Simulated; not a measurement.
Species: C2H3BN, SMILES `C#C[B-]N` (charge -1, multiplicity 3).

**Question.** Give a relaxed geometry from PBE0-D3(BJ)/def2-TZVPD.

**Answer.** Several could match; the one computed here: the end point of this relaxation (other conformers can exist; outside a Z-matrix the atoms follow the SMILES, hydrogens last).
Bonded distances (Å): C1–C2 1.273, C1–H5 1.087, C2–B3 1.437, B3–N4 1.456, N4–H6 1.015, N4–H7 1.007. Bond angles (°): C2–C1–H5 135.6, C1–C2–B3 172.8, C2–B3–N4 135.7, B3–N4–H6 116.1, B3–N4–H7 117.3, H6–N4–H7 110.0.
